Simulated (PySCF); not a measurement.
An unknown gives this computed stick spectrum. Theory: PySCF, TDDFT wB97X-D/def2-SVPD, vertical, gas phase, core orbitals frozen in the response. Geometries: PBE0-D3(BJ)/def2-SVP, one conformer each.

| state | E (eV) | f |
| --- | --- | --- |
| S1 | 7.17 | 0.0011 |
| S2 | 7.85 | 0.034 |
| S3 | 8.17 | 0.0008 |
| S4 | 8.26 | 0.0014 |
| S5 | 8.50 | 0.0070 |
| S6 | 8.65 | 0.0087 |
| S7 | 8.75 | 0.012 |
| S8 | 8.92 | 0.0042 |
| S9 | 8.94 | 0.0090 |
| S10 | 9.04 | 0.029 |

Triplets computed (Tamm–Dancoff): 6.89, 7.69, 8.04, 8.06 eV.

Orbital energies (eV): HOMO-3 -11.22, HOMO-2 -10.71, HOMO-1 -10.38, HOMO -9.57, LUMO 2.16, LUMO+1 2.47, LUMO+2 2.60.

Task: Which structure fits? All have the formula C6H9FO2.
A. `CO[C@H]1[C@H](F)COC=C1`
B. `C[C@@H]1O[C@H](F)C12COC2`
C. `C1[C@@H](OC)[C@@H](F)COC=1`

Result: B. Its S1, at 7.17 eV, is the highest among the candidates; the nearest of the others has S1 at 6.67 eV. S1 is HOMO→LUMO+1 (69%), HOMO→LUMO (18%). Löwdin shares by element: HOMO oxygen 55% or more, carbon 19% or more, hydrogen 5% or more (atoms not listed hold the other 21%); LUMO carbon 32% or more, hydrogen 8% or more (atoms not listed hold the other 60%). At the same level the other candidates give, for their lowest levels:
- `CO[C@@H]1C=COC[C@@H]1F`: 6.67 eV (f 0.230); 6.79 eV (f 0.030); 7.09 eV (f 0.002); 7.67 eV (f 0.007); 7.81 eV (f 0.012); T1 4.34 eV; HOMO -8.76, LUMO 2.06 eV
- `CO[C@@H]1C=COC[C@H]1F`: 6.55 eV (f 0.182); 6.70 eV (f 0.030); 7.47 eV (f 0.044); 7.59 eV (f 0.005); 7.71 eV (f 0.004); T1 4.32 eV; HOMO -8.65, LUMO 2.10 eV

Cost: 3 timed runs behind this (TDDFT wB97X-D/def2-SVPD; inputs of 18 atoms) took 8.3 to 15 min of wall time each, on one thread of Arm Neoverse V1 or Intel Xeon at 2.5 GHz. The hosts were shared with other jobs, which can slow a run.
